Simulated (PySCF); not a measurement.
Unrelated species, one level of theory. Computed with TDDFT PBE0/def2-SVPD, vertical, gas phase, core orbitals frozen in the response in PySCF 2.14.0, density-fitted response routines. Geometries: GFN2-xTB; one conformer of each isolated species. Triplets are in the Tamm–Dancoff approximation.

Question: Rank by computed HOMO energy, lowest first.
A. `FCSC1CC=1F`
B. `C=C/C=C\C(F)=O`
C. `FCc1ccoc1`
D. `[H]/N=C\[C@H]1COCCC1=O`

Answer: B (-7.73 eV), D (-7.28 eV), C (-6.95 eV), A (-6.62 eV).

| SMILES | HOMO (eV) | α (au) | first f ≥ 0.01 (nm) | T1 (eV) | gap (eV) | f (S1) | S1 mainly |
| --- | --- | --- | --- | --- | --- | --- | --- |
| C=C/C=C\C(=O)F | -7.73 | 71.1 | 251 | 2.70 | 5.14 | 0.000 | H-1→L (96%) |
| [H]/N=C\[C@H]1COCCC1=O | -7.28 | 81.9 | 205 | 3.72 | 6.23 | 0.000 | H→L (68%) |
| FCc1ccoc1 | -6.95 | 59.4 | 201 | 4.00 | 6.79 | 0.112 | H→L (93%) |
| FCSC1=C(F)C1 | -6.62 | 69.7 | 216 | 4.07 | 6.52 | 0.004 | H→L (94%) |

H and L stand for HOMO and LUMO.

- `C=C/C=C\C(=O)F`: Löwdin shares by element: HOMO carbon 80% or more (atoms not listed hold the other 20%); LUMO carbon 69% or more (atoms not listed hold the other 31%).
- `[H]/N=C\[C@H]1COCCC1=O`: Löwdin shares by element: HOMO nitrogen 33%, oxygen 24% or more, carbon 17% or more (atoms not listed hold the other 26%); LUMO carbon 45% or more, oxygen 30% or more (atoms not listed hold the other 25%).
- `FCc1ccoc1`: Löwdin shares by element: HOMO carbon 84% or more (atoms not listed hold the other 16%); LUMO carbon 54% or more, oxygen 19% (atoms not listed hold the other 27%).
- `FCSC1=C(F)C1`: Löwdin shares by element: HOMO carbon 48% or more, sulfur 31% (atoms not listed hold the other 21%); LUMO sulfur 49%, carbon 31% or more (atoms not listed hold the other 20%).

Timing: 4 timed runs behind this (TDDFT PBE0/def2-SVPD; inputs of 11 to 18 atoms) took 23 to 95 s of wall time each, on one thread of Arm Neoverse N1 or Arm Neoverse V2 (where recorded). Some hosts were shared, so the times are rough.
